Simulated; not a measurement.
Results of a calculation; reference values are marked as such.
At5+, 80 electrons, occupied as [Hg].

Level of theory: non-relativistic Kohn-Sham, LB94 model potential, spin-polarised, spherical densities, point nucleus; relativity is left out, which matters for an element this heavy (a radial shooting solver on a logarithmic mesh with Libxc functionals).

Energy parts (eV):
part                   energy
kinetic             579694.45
electron-nucleus  -1372872.12
Hartree             224932.88
(The LB94 potential has no energy functional, so no total or exchange-correlation energy is given.)

Orbitals (lengths in bohr, moments of r in powers of bohr; <r^-3> diverges for s and p1/2; r(90%) holds 90 % of the orbital's charge):
orbital  occ.  eigenvalue (eV)  r(90%)  <r^-3>
1s          2        -85431.93  0.0316       -
2s          2        -14593.05   0.114       -
2p          6        -14084.07   0.102   22050
3s          2        -3595.982   0.272       -
3p          6        -3349.561   0.264    4894
3d         10        -2887.749   0.238   882.2
4s          2        -881.8383   0.580       -
4p          6        -771.6700   0.588    1193
4d         10        -567.2524   0.605   194.7
4f         14        -287.9785   0.637   46.93
5s          2        -210.5781    1.24       -
5p          6        -171.5721    1.33   249.2
5d         10        -106.2493    1.60   30.42
6s          2         -70.3348    2.70       -

The highest occupied level is 6s at -70.335 eV. Summed over all electrons, <r^2> = 36.04 bohr^2, which gives a Langevin (diamagnetic) susceptibility term of -28.5 x 10^-6 cm^3/mol. The density falls to 0.001 e/bohr^3 at r = 3.26 bohr.

Cost: the run behind this needed 0.39 s of wall time on one thread (processor not recorded).
